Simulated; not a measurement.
Values are calculated unless marked as measured or tabulated.
Th XXXIX, 52 electrons, occupied as [Kr] 4d10 4f6 (the NIST ground configuration). Code: a radial shooting solver on a logarithmic mesh with Libxc functionals. Model: Dirac Kohn-Sham, relativistic LDA (MacDonald-Vosko exchange, VWN5 correlation), spin-unpolarised, spherical densities, finite nucleus; open shells fill j = l - 1/2 first; Fermi nuclear charge, rms radius 5.7848 fm.

Normalised radial functions P(r) = r R(r) (large component), r in bohr:

r            4s1/2    4d3/2    4d5/2
0.0009274   0.2703   0.0001   0.0000
0.001054    0.2937   0.0002   0.0000
0.001198    0.3184   0.0002   0.0001
0.001362    0.3444   0.0003   0.0001
0.001547    0.3715   0.0004   0.0001
0.001759    0.3994   0.0005   0.0002
0.001999    0.4278   0.0007   0.0002
0.002272    0.4564   0.0009   0.0003
0.002582    0.4845   0.0012   0.0005
0.002935    0.5113   0.0016   0.0007
0.003336    0.5360   0.0022   0.0010
0.003791    0.5574   0.0030   0.0014
0.004343    0.5750   0.0041   0.0021
0.004936    0.5850   0.0055   0.0030
0.00561     0.5867   0.0074   0.0043
0.006377    0.5779   0.0101   0.0061
0.007247    0.5564   0.0137   0.0086
0.008237    0.5197   0.0186   0.0122
0.009362    0.4654   0.0251   0.0172
0.01064     0.3915   0.0340   0.0241
0.01209     0.2963   0.0459   0.0336
0.01374     0.1793   0.0619   0.0466
0.01562     0.0415   0.0829   0.0642
0.01775    -0.1144   0.1106   0.0878
0.02018    -0.2828   0.1466   0.1191
0.02293    -0.4550   0.1927   0.1600
0.02607    -0.6188   0.2511   0.2126
0.02963    -0.7587   0.3236   0.2791
0.03367    -0.8561   0.4117   0.3613
0.03827    -0.8912   0.5160   0.4604
0.04349    -0.8453   0.6354   0.5759
0.04943    -0.7048   0.7664   0.7053
0.05618    -0.4652   0.9021   0.8426
0.06386    -0.1363   1.0313   0.9779
0.07258     0.2538   1.1382   1.0963
0.08249     0.6575   1.2025   1.1780
0.09375     1.0102   1.2009   1.1996
0.1066      1.2389   1.1103   1.1371
0.1211      1.2766   0.9123   0.9696
0.1376      1.0795   0.5990   0.6859
0.1564      0.6453   0.1793   0.2902
0.1778      0.0233  -0.3176  -0.1926
0.2021     -0.6875  -0.8412  -0.7156
0.2297     -1.3571  -1.3258  -1.2147
0.2631     -1.8807  -1.7211  -1.6402
0.2991     -2.1048  -1.9224  -1.8788
0.3399     -2.0481  -1.9319  -1.9270
0.3863     -1.7621  -1.7621  -1.7898
0.4391     -1.3461  -1.4601  -1.5087
0.499      -0.9106  -1.0947  -1.1505
0.5672     -0.5413  -0.7368  -0.7878
0.6446     -0.2795  -0.4404  -0.4793
0.7326     -0.1235  -0.2305  -0.2556
0.8327     -0.0459  -0.1040  -0.1176
0.9464     -0.0140  -0.0397  -0.0458
1.076      -0.0034  -0.0125  -0.0148
1.222      -0.0007  -0.0032  -0.0039
1.389      -0.0001  -0.0006  -0.0008
1.579      0.0000  -0.0001  -0.0001
1.795      0.0000  0.0000  0.0000

4s1/2: eigenvalue -2593.9 eV, 3 radial nodes at r = 0.0162, 0.0669, 0.179 bohr, <r> = 0.320 bohr, 90 % of the charge inside 0.457 bohr. 4d3/2: eigenvalue -1988.5 eV, 1 radial node at r = 0.164 bohr, <r> = 0.338 bohr, 90 % of the charge inside 0.496 bohr. 4d5/2: eigenvalue -1944.0 eV, 1 radial node at r = 0.169 bohr, <r> = 0.347 bohr, 90 % of the charge inside 0.507 bohr.

The calculation behind this took 0.13 s of wall time on one thread (processor not recorded).
